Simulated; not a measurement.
`CN[AsH]O` + NH₃ → `CN[AsH]N` + H₂O  (ligand exchange at the As–O bond)

Isolated molecules relaxed with PBE0-D4/def2-TZVP; ΔE leaves out vibrations. CCSD(T)/CBS is the MP2 limit (def2-TZVPP, def2-QZVPP) plus CCSD(T) − MP2 in def2-TZVPP, frozen cores. This one scheme is used for every species. Functionals use def2-TZVPP. B3LYP here is the variant with VWN-RPA as its local correlation; programs differ in this. For As outer-core shells are correlated without core-valence functions, which leaves a few kJ/mol of doubt a bond. Scalar relativity is left out up to krypton. One conformer a species, not always the lowest.

```
             level  ΔE (kJ/mol)  difference from CCSD(T)/CBS
            PBE-D4         37.7                          3.8
          B3LYP-D4         38.9                          5.0
            B2PLYP         39.6                          5.7
            r2SCAN         39.8                          5.9
              PBE0         35.2                          1.3
   CCSD/def2-TZVPP         33.9                          0.0
CCSD(T)/def2-TZVPP         34.6                          0.7
    MP2/def2-QZVPP         34.5                          0.6
SCS-MP2/def2-QZVPP         36.2                          2.3
    CCSD/CBS(def2)         33.2                         -0.7
       CCSD(T)/CBS         33.9                            0
```

Largest T1 diagnostic among the species: 0.012.

From PBE to PBE0 (25 % exact exchange), in def2-TZVPP and without D4, ΔE moves by −3.7 kJ/mol.

CCSD(T)/CBS has its own doubt, a few kJ/mol and more with outer-core shells, so smaller differences from it don't rank the levels.

Wall-clock times of runs on species here (3 to 11 atoms): PBE0-D4/def2-TZVPP single point (4 runs), 0.2 to 4.1 s each; B3LYP-D4/def2-TZVPP single point (4 runs), 0.25 to 6.5 s each; PBE0-D4/def2-TZVP relaxation (4 runs), 0.8 to 38 s each; CCSD(T)/def2-TZVPP single point (4 runs), 0.3 s to 3.7 min each. They ran on 2 to 4 threads of various AMD EPYC and Arm Neoverse processors (where recorded). Some hosts were shared, and the program was a development build.
